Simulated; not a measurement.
A set of 12 reactions (ligand exchange), with CCSD(T)/CBS values in kJ/mol:

| reaction | ΔE |
| --- | --- |
| `O=CO[SiH2]CO` + H₂S → `OC[SiH2]S` + `O=CO` | 24.2 |
| `O[SiH](F)N[SiH2]F` + `C#CO` → `C#CO[SiH2]F` + `N[SiH](O)F` | -30.3 |
| `[NH2][Sn]([F])([F])[F]` + H₂Se → `[NH2][Sn]([F])([F])[SeH]` + H–F | -42.5 |
| `C#C[SiH](F)Cl` + CH₃OH → `C#C[SiH](F)OC` + HCl | -16.2 |
| `CCO[SiH](C)F` + `N[SiH](O)O` → `C[SiH](F)N[SiH](O)O` + `CCO` | 35.0 |
| `[SH][In]([Cl])[Cl]` + `CNC` → `C[N](C)[In]([SH])[Cl]` + HCl | 94.4 |
| `[SiH3][GeH2][SiH2][SiH2][GeH3]` + HCl → `Cl[SiH2][SiH2][GeH3]` + `[SiH3][GeH3]` | -57.2 |
| `N[SiH2][SiH2][SiH3]` + `CC(N)N` → `CC(N)N[SiH3]` + `N[SiH2][SiH3]` | -36.0 |
| `[Br][Al]1[SiH2][S]1` + H–F → `[F][Al]1[SiH2][S]1` + HBr | -9.3 |
| `[NH2][Zn][O][SiH3]` + H–F → `[F][Zn][O][SiH3]` + NH₃ | -48.1 |
| `C=CB1C[SiH2]1` + PH₃ → `PB1C[SiH2]1` + `C=C` | -6.6 |
| `CO[Si@H](O)C[Si@@H](Cl)OC` + NH₃ → `CO[SiH](N)O` + `CO[SiH](C)Cl` | -50.2 |

Gas-phase electronic energies from the program, PBE0-D4/def2-TZVP geometries. CCSD(T)/CBS adds triple-zeta CCSD(T) − MP2 to the extrapolated MP2 energy (def2 sets, frozen cores). This one scheme is used for every species. Functionals use def2-TZVPP. B3LYP here is the variant with VWN-RPA as its local correlation; programs differ in this. def2 core potentials past Kr. For Br, Ge, In, Se, Sn outer-core shells are correlated without core-valence functions, which leaves a few kJ/mol of doubt a bond. Scalar relativity is left out up to krypton. One conformer a species, not always the lowest.

(1) Give the mean, mean absolute and largest difference (level minus CCSD(T)/CBS, kJ/mol) for: PBE-D4, PBE0-D4, B3LYP-D4, B2PLYP, r2SCAN, MP2/def2-TZVPP, SCS-MP2/def2-TZVPP, CCSD/def2-TZVPP, CCSD(T)/def2-TZVPP, HF/def2-QZVPP, MP2/def2-QZVPP, HF/CBS(def2), MP2/CBS(def2), CCSD/CBS(def2). (Best estimate.)

The largest T1 diagnostic in the set is 0.017, for `PB1C[SiH2]1` (customary mark 0.02).

CCSD(T)/CBS is a level of theory with its own doubt, and the functionals carry their triple-zeta basis error, so these figures describe this set and don't rank the functionals.

## Answers

(1) Computed: 
```
             level  mean  mean absolute  largest
            PBE-D4   2.7            6.7    -16.1
           PBE0-D4   2.6            6.3    -12.9
          B3LYP-D4   0.0            2.9     10.2
            B2PLYP  -0.9            5.4    -11.3
            r2SCAN   0.4            5.0     14.1
    MP2/def2-TZVPP  -0.2            2.9      9.2
SCS-MP2/def2-TZVPP  -0.8            4.2    -10.5
   CCSD/def2-TZVPP   0.2            3.0      7.1
CCSD(T)/def2-TZVPP   0.7            2.2      5.5
     HF/def2-QZVPP  -2.5           17.7     40.8
    MP2/def2-QZVPP  -0.9            3.0     -7.6
      HF/CBS(def2)  -2.6           17.9     40.7
     MP2/CBS(def2)  -1.0            3.6     -8.7
    CCSD/CBS(def2)  -0.5            2.2      5.1
```

Wall times of runs on species here (2 to 20 atoms): PBE-D4/def2-TZVPP single point (43 runs), 0.2 to 21 s each on 2 to 4 threads, plus one NVIDIA H100 GPU for 6 of the runs; PBE0-D4/def2-TZVPP single point (43 runs), 0.15 to 11 s each on 2 to 4 threads, plus one NVIDIA H100 GPU for 6 of the runs; CCSD(T)/def2-QZVPP single point (14 runs), 0.75 s to 8 min each on 2 to 4 threads, plus one NVIDIA H100 GPU for 4 of the runs; MP2/def2-QZVPP single point (27 runs), 3.3 to 58 s each on 2 to 4 threads, plus one NVIDIA H100 GPU for 6 of the runs; CCSD(T)/def2-TZVPP single point (41 runs), 0.25 s to 18 min each on 2 to 4 threads, plus one NVIDIA H100 GPU for 9 of the runs; PBE0-D4/def2-TZVP vibrational analysis (31 runs), 1.2 s to 4.9 min each on 2 to 4 threads. They ran on various AMD EPYC, Arm Neoverse and Intel Xeon processors (where recorded). Some hosts and some GPUs were shared, and the program was a development build.
